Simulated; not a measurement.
Correlation energies from several functionals, in hartree. Species: P11+ [He] 2s2; Am+ [Rn] 5f7 7s1. All-electron calculation, non-relativistic Kohn-Sham, exchange-only LDA, spin-polarised, spherical densities, point nucleus. Program: a radial shooting solver on a logarithmic mesh with Libxc functionals. Every spin shell is full or empty, so the densities are truly spherical. Functionals are evaluated on that one density, not self-consistently.

| functional | P11+ | Am+ |
|---|---|---|
| PW92 | -0.38036 | -9.9768 |
| PZ | -0.37991 | -9.9803 |
| Wigner | -0.21564 | -4.9840 |
| Chachiyo | -0.37502 | -9.8662 |
| PBE | -0.10745 | -5.9463 |
| LYP | -0.13546 | -5.1303 |
| P86 | -0.17251 | -6.6677 |
| PW91 | -0.13190 | -6.3696 |
| AM05 | -0.33386 | -9.4362 |
| OP (B88) | -0.15360 | -5.0428 |
| revTPSS | -0.11338 | -5.9871 |
| SCAN | -0.11277 | -6.0123 |
| r2SCAN | -0.11319 | -6.0237 |
| Tao-Mo | -0.085849 | -5.8310 |

Timing: of two timed runs behind this, the shorter took 0.07 s of wall time and the longer 0.35 s, on one thread (processor not recorded).
